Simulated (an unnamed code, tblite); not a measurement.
Cost and result up the ladder for Nb(NMe)(NMe2)3 (C₇H₂₁N₄Nb) (33 atoms). Charge 0, multiplicity 1. Geometry: PBE-D4/def2-SVP.

| atom | x (Å) | y (Å) | z (Å) |
| --- | --- | --- | --- |
| Nb1 | 0.054 | -0.258 | -0.076 |
| N2 | 0.398 | -1.929 | -0.566 |
| C3 | 0.674 | -3.267 | -0.959 |
| H4 | 0.052 | -4.002 | -0.394 |
| H5 | 0.469 | -3.432 | -2.043 |
| H6 | 1.741 | -3.540 | -0.783 |
| N7 | 1.766 | 0.520 | 0.662 |
| C8 | 2.997 | -0.169 | 0.988 |
| C9 | 1.865 | 1.956 | 0.830 |
| H10 | 3.852 | 0.184 | 0.358 |
| H11 | 2.886 | -1.259 | 0.831 |
| H12 | 3.295 | -0.005 | 2.053 |
| H13 | 0.920 | 2.466 | 0.542 |
| H14 | 2.082 | 2.246 | 1.888 |
| H15 | 2.672 | 2.401 | 0.196 |
| N16 | -1.394 | -0.328 | 1.332 |
| C17 | -2.208 | -1.459 | 1.726 |
| C18 | -1.638 | 0.848 | 2.143 |
| H19 | -2.037 | -1.745 | 2.793 |
| H20 | -1.981 | -2.340 | 1.095 |
| H21 | -3.300 | -1.239 | 1.624 |
| H22 | -0.977 | 1.692 | 1.846 |
| H23 | -2.692 | 1.213 | 2.055 |
| H24 | -1.445 | 0.660 | 3.228 |
| N25 | -0.563 | 0.739 | -1.721 |
| C26 | -0.515 | 0.306 | -3.102 |
| C27 | -1.222 | 2.019 | -1.557 |
| H28 | -1.538 | 0.218 | -3.547 |
| H29 | -0.021 | -0.681 | -3.183 |
| H30 | 0.052 | 1.026 | -3.743 |
| H31 | -1.278 | 2.314 | -0.485 |
| H32 | -0.690 | 2.843 | -2.094 |
| H33 | -2.274 | 2.004 | -1.937 |

The unnamed code on 2 threads of AMD EPYC 7R13 on a shared host and a share (18 GiB) of an NVIDIA H100 80GB HBM3; xTB runs through tblite. Times are rough, summed over both states, and most runs start from the orbitals of an earlier one. r2SCAN0-D4/def2-TZVP serves as the yardstick here, not as an exact answer. The other state is a doublet.

In the def2 sets Nb takes a core potential; there is no spin–orbit coupling. The xTB rows come from tblite. Single mean-field runs in def2-TZVP are fitted with def2-universal-jkfit.

Raw xTB energies of ions are shifted by several eV.

```json
{"level": "GFN2-xTB", "functions": "74", "wall time": "-", "vertical IE (eV)": "11.12", "difference from r2SCAN0-D4/def2-TZVP (eV)": "4.21"}
{"level": "GFN1-xTB", "functions": "95", "wall time": "-", "vertical IE (eV)": "11.45", "difference from r2SCAN0-D4/def2-TZVP (eV)": "4.55"}
{"level": "PBE-D4/def2-TZVP (with forces)", "functions": "507", "wall time": "7.5 s", "vertical IE (eV)": "6.55", "difference from r2SCAN0-D4/def2-TZVP (eV)": "-0.35"}
{"level": "r2SCAN0-D4/def2-TZVP", "functions": "507", "wall time": "10 s", "vertical IE (eV)": "6.90", "difference from r2SCAN0-D4/def2-TZVP (eV)": "0.00"}
{"level": "PBE0-D4/def2-TZVP (with forces)", "functions": "507", "wall time": "14 s", "vertical IE (eV)": "6.89", "difference from r2SCAN0-D4/def2-TZVP (eV)": "-0.01"}
```
